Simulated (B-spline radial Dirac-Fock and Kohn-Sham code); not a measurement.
Auger decay of the L1 hole in Cf³⁺

System: the Cf³⁺ ion, 1s2 2s2 2p6 3s2 3p6 3d10 4s2 4p6 4d10 4f14 5s2 5p6 5d10 5f8 6s2 6p6 7p1 (an excited configuration).

Model: independent-particle radiative and Coulomb Auger rates from relativistic LDA hole-state orbitals, with Dirac-Fock energies. Program: an atomic code on a B-spline grid. Kinetic energies are configuration averages from the vacuum level; the two-hole energies are estimated from single-hole states.

| transition | kinetic energy (eV) | width (meV) | share (%) |
| --- | --- | --- | --- |
| L1-L2N6 | 277.1 | 196 | 1.4 |
| L1-L2N7 | 294.0 | 263 | 1.9 |
| L1-L3M3 | 811.3 | 420 | 3.0 |
| L1-L3M4 | 1427.7 | 3380 | 24.6 |
| L1-L3M5 | 1678.0 | 4020 | 29.2 |
| L1-L3N1 | 4183.4 | 252 | 1.8 |
| L1-L3N4 | 5012.4 | 556 | 4.0 |
| L1-L3N5 | 5075.9 | 645 | 4.7 |
| L1-L3N6 | 5478.4 | 334 | 2.4 |
| L1-L3N7 | 5495.4 | 395 | 2.9 |
| L1-L3O5 | 5915.5 | 130 | 0.9 |
| L1-M1M2 | 12756.1 | 188 | 1.4 |
| L1-M1M3 | 13993.2 | 255 | 1.8 |
| L1-M1M4 | 14613.6 | 182 | 1.3 |
| L1-M1M5 | 14853.1 | 210 | 1.5 |
| L1-M4M5 | 17124.6 | 278 | 2.0 |

Coster-Kronig rates are the weakest part of this model and often come out 1.5 to 2.5 times too large. The listed channels hold 85 % of the non-radiative rate. Summed by principal shells, of 13.8 eV in all: LLM 56.8 %, LLN 20.8 %, LMM 10.4 %, LLO 5.0 %, LMN 4.7 %, LMO 1.0 %.

Values without a named source are computed, but for edge energies of neutral atoms, which are taken from tables.
